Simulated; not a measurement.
All-electron atom: the thallium ion Tl47+ in [Ar] 3d10 4s1.75 4p4 4f0.25 (fractional occupations, a model configuration).

Method: scalar-relativistic Kohn-Sham, exchange-only LDA, spin-polarised, spherical densities, finite nucleus; open shells are filled with parallel spins first (spin-orbit coupling, left out, can overturn this in heavy ions); Fermi nuclear charge, rms radius 5.4759 fm; computed with a radial shooting solver on a logarithmic mesh with Libxc functionals.

Energy parts (Ry):
part                   energy
total             -37325.4978
kinetic            42382.0720
electron-nucleus  -86483.1238
Hartree             7310.1646
exchange            -534.6106

Orbitals (lengths in bohr, moments of r in powers of bohr; <r^-3> diverges for s and p1/2; r(90%) holds 90 % of the orbital's charge):
[
 {"orbital": "1s up", "occ.": "1", "eigenvalue (Ry)": "-6462.809", "<r^-3>": "-", "<r^2>": "0.0003694", "r(90%)": "0.0299", "<1/r>": "99.30"},
 {"orbital": "1s down", "occ.": "1", "eigenvalue (Ry)": "-6462.592", "<r^-3>": "-", "<r^2>": "0.0003694", "r(90%)": "0.0299", "<1/r>": "99.30"},
 {"orbital": "2s up", "occ.": "1", "eigenvalue (Ry)": "-1295.625", "<r^-3>": "-", "<r^2>": "0.005598", "r(90%)": "0.107", "<1/r>": "23.34"},
 {"orbital": "2s down", "occ.": "1", "eigenvalue (Ry)": "-1295.489", "<r^-3>": "-", "<r^2>": "0.005598", "r(90%)": "0.107", "<1/r>": "23.34"},
 {"orbital": "2p up", "occ.": "3", "eigenvalue (Ry)": "-1140.101", "<r^-3>": "28190", "<r^2>": "0.004741", "r(90%)": "0.102", "<1/r>": "20.61"},
 {"orbital": "2p down", "occ.": "3", "eigenvalue (Ry)": "-1139.926", "<r^-3>": "28180", "<r^2>": "0.004741", "r(90%)": "0.102", "<1/r>": "20.61"},
 {"orbital": "3s up", "occ.": "1", "eigenvalue (Ry)": "-436.0606", "<r^-3>": "-", "<r^2>": "0.03508", "r(90%)": "0.256", "<1/r>": "8.786"},
 {"orbital": "3s down", "occ.": "1", "eigenvalue (Ry)": "-435.8168", "<r^-3>": "-", "<r^2>": "0.03504", "r(90%)": "0.256", "<1/r>": "8.789"},
 {"orbital": "3p up", "occ.": "3", "eigenvalue (Ry)": "-391.0200", "<r^-3>": "6753", "<r^2>": "0.03587", "r(90%)": "0.262", "<1/r>": "7.997"},
 {"orbital": "3p down", "occ.": "3", "eigenvalue (Ry)": "-390.7565", "<r^-3>": "6758", "<r^2>": "0.03583", "r(90%)": "0.262", "<1/r>": "8.000"},
 {"orbital": "3d up", "occ.": "5", "eigenvalue (Ry)": "-345.7865", "<r^-3>": "831.6", "<r^2>": "0.02930", "r(90%)": "0.245", "<1/r>": "7.515"},
 {"orbital": "3d down", "occ.": "5", "eigenvalue (Ry)": "-345.5532", "<r^-3>": "832.3", "<r^2>": "0.02926", "r(90%)": "0.244", "<1/r>": "7.518"},
 {"orbital": "4s up", "occ.": "1", "eigenvalue (Ry)": "-207.5009", "<r^-3>": "-", "<r^2>": "0.1378", "r(90%)": "0.495", "<1/r>": "4.275"},
 {"orbital": "4s down", "occ.": "0.75", "eigenvalue (Ry)": "-206.6193", "<r^-3>": "-", "<r^2>": "0.1378", "r(90%)": "0.495", "<1/r>": "4.276"},
 {"orbital": "4p up", "occ.": "3", "eigenvalue (Ry)": "-190.6004", "<r^-3>": "2274", "<r^2>": "0.1474", "r(90%)": "0.514", "<1/r>": "3.965"},
 {"orbital": "4p down", "occ.": "1", "eigenvalue (Ry)": "-189.7235", "<r^-3>": "2274", "<r^2>": "0.1475", "r(90%)": "0.515", "<1/r>": "3.964"},
 {"orbital": "4f up", "occ.": "0.25", "eigenvalue (Ry)": "-156.1934", "<r^-3>": "68.31", "<r^2>": "0.1212", "r(90%)": "0.483", "<1/r>": "3.478"},
 {"orbital": "4f down", "occ.": "0", "eigenvalue (Ry)": "-155.4634", "<r^-3>": "68.76", "<r^2>": "0.1209", "r(90%)": "0.482", "<1/r>": "3.486"}
]

The highest occupied level is 4f up at -2125.1 eV. The spin density at the nucleus is 3090 e/bohr^3 (1s -28, 2s 8, 3s -16, 4s 3125). The electron density at the nucleus is 2.71e+06 e/bohr^3 (large components only). Spin moment in Bohr magnetons: 2.5. Summed over all electrons, <r^2> = 1.480 bohr^2, which gives a Langevin (diamagnetic) susceptibility term of -1.17 x 10^-6 cm^3/mol.

Cost: the run behind this took 0.16 s (wall time) on one thread (processor not recorded).
